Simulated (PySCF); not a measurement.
H3O3Sn (SMILES [OH][Sn]([OH])[OH]), doublet, at a GFN2-xTB geometry (such geometries of metal compounds can be far from the true shape) (the spin is typed, not shown lowest) (core potentials on Sn).

PySCF was given this input:
```python
from pyscf import gto, scf, dft

mol = gto.Mole()
mol.atom = '''
    Sn    0.11508878    0.22305898    0.15472439
    O     1.39548068   -0.46495238   -1.35804668
    H     1.93957294   -1.21832676   -1.12862537
    O    -0.32357472   -1.45045230    1.34138934
    H    -1.22714932   -1.51260070    1.65112149
    O    -1.68043063    0.73599431   -0.80143814
    H    -1.59866504    1.01326116   -1.71395169
'''
mol.basis = 'def2-sv(p)'
mol.ecp = {'Sn': 'def2-sv(p)'}
mol.spin = 1
mol.verbose = 4
mol.build()

mf = dft.UKS(mol)
mf.xc = 'pbe0'
mf.kernel()
```

Task: What does this run give for the total energy, <S^2>, HOMO energy, dipole moment, Mulliken (on the basis functions themselves) charges in atom order, nuclear repulsion energy?

Result: 
| Item | Result |
|---|---|
| total energy | -441.3285 Eh |
| <S^2> | 0.760 |
| HOMO energy | -7.07 eV |
| dipole moment | 1.13 D |
| Mulliken (on the basis functions themselves) charges in atom order | Sn1 0.92, O2 -0.64, H3 0.33, O4 -0.64, H5 0.33, O6 -0.64, H7 0.33 |
| nuclear repulsion energy | 197.1780 Eh |

These values belong to the state on which the SCF converged, which isn't shown to be the lowest.
